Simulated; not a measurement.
`C[Se]CC#N` + `[O]=[Mo](=[O])([OH])[F]` → `C[O][Mo](=[O])(=[O])[F]` + `N#CC[SeH]`  (substitution at a C–Se bond)

Gas-phase electronic energies from the program, PBE0-D4/def2-TZVP geometries. CCSD(T)/CBS adds triple-zeta CCSD(T) − MP2 to the extrapolated MP2 energy (def2 sets, frozen cores). Functionals use def2-TZVPP. B3LYP here is the variant with VWN-RPA as its local correlation; programs differ in this. def2 core potentials past Kr. For Mo, Se outer-core shells are correlated without core-valence functions, which leaves a few kJ/mol of doubt a bond. Scalar relativity is left out up to krypton. One conformer a species, not always the lowest.

```tsv
level	ΔE (kJ/mol)	difference from CCSD(T)/CBS
r2SCAN-D4	52.3	-2.6
PBE0-D4	53.0	-1.9
B3LYP-D4	46.2	-8.7
ωB97X-V	50.4	-4.5
B2PLYP	48.2	-6.7
PBE	50.3	-4.6
PBE0	51.7	-3.2
B3LYP	43.6	-11.3
MP2/def2-TZVPP	58.7	3.8
SCS-MP2/def2-TZVPP	52.8	-2.1
CCSD/def2-TZVPP	51.1	-3.8
MP2/def2-QZVPP	60.5	5.6
SCS-MP2/def2-QZVPP	54.7	-0.2
HF/CBS(def2)	39.2	-15.7
MP2/CBS(def2)	61.9	7.0
CCSD/CBS(def2)	54.3	-0.6
CCSD(T)/CBS	54.9	0
```

Largest T1 diagnostic among the species: 0.025, so the coupled-cluster value is less sure than usual.

In def2-TZVPP, CCSD(T) changes the Hartree–Fock value by +12.2 kJ/mol (the triples alone add +0.6 kJ/mol) and MP2 changes it by +19.2 kJ/mol.

CCSD(T)/CBS has its own doubt, a few kJ/mol and more with outer-core shells, so smaller differences from it don't rank the levels.

Wall times of runs on species here (6 to 10 atoms): PBE0-D4/def2-TZVPP single point (4 runs), 2.9 to 5 s each; r2SCAN-D4/def2-TZVPP single point (4 runs), 4.6 to 6.5 s each; PBE0-D4/def2-TZVP relaxation (4 runs), 20 to 48 s each; CCSD(T)/def2-TZVPP single point (4 runs), 77 s to 8.4 min each. They ran on 2 to 4 threads of various Arm Neoverse processors. The hosts were shared, and the program was a development build.
